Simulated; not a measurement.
Calculated with an electronic-structure code (gas phase, PBE0-D4/def2-TZVP geometries, no zero-point term in ΔE). CCSD(T)/CBS is the MP2 limit (def2-TZVPP, def2-QZVPP) plus CCSD(T) − MP2 in def2-TZVPP, frozen cores. This one scheme is used for every species. Functionals use def2-TZVPP. Scalar relativity is left out up to krypton.

Consider the hydrogenolysis of a Zn–N bond: `C[N](C)[ZnH]` + H₂ → `[ZnH2]` + `CNC`.

| level | ΔE (eV) |
| --- | --- |
| BLYP-D4 | 0.00 |
| B2PLYP | -0.09 |
| r2SCANh | -0.08 |
| CAM-B3LYP | -0.17 |
| LC-ωPBE | -0.16 |
| HF/def2-SVP | -0.39 |
| SCS-MP2/def2-TZVPP | -0.03 |
| CCSD(T)/def2-TZVPP | -0.06 |

Q: What does CCSD(T)/CBS give? (Best estimate.)

A: The calculation gave: -0.03 eV. The listed levels differ from it by 0.03, -0.06, -0.05, -0.14, -0.13, -0.36, 0.00, -0.03 eV.

Q: What do rigid-rotor, harmonic-oscillator terms from PBE0-D4/def2-TZVP frequencies (298.15 K, 1 bar) make of the CCSD(T)/CBS value? (Estimate.)

A: the program gave: ΔZPE = +0.18 eV, ΔH = +0.11 eV, ΔS = 18 J/(mol·K), ΔG = +0.05 eV.

Largest T1 diagnostic among the species: 0.016.

Leaving LDA and LC-ωPBE aside and taking each functional with its dispersion term where it has one, the values, not all of them listed here, spread over 0.22 eV, from B97M-V to BLYP-D4. LDA lies +0.09 eV from PBE without D4. In def2-TZVPP, CCSD(T) changes the Hartree–Fock value by +0.37 eV (the triples alone add +0.07 eV) and MP2 by +0.49 eV. From BLYP to BHLYP (50 % exact exchange), in def2-TZVPP and without D4, ΔE moves by −0.14 eV.

Wall-clock times of runs on species here (2 to 11 atoms): CCSD(T)/def2-QZVPP single point, 0.15 s on 2 threads; PBE0-D4/def2-TZVPP single point (4 runs), 0.05 to 2.6 s each on 2 to 4 threads; PBE0-D4/def2-TZVP relaxation (4 runs), 0.15 to 17 s each on 2 to 4 threads; PBE0-D4/def2-TZVP vibrational analysis (4 runs), 0.15 s to 2 min each on 2 to 4 threads. The processor was Arm Neoverse V2 (where recorded). Some hosts were shared with other jobs. The program was a development build.
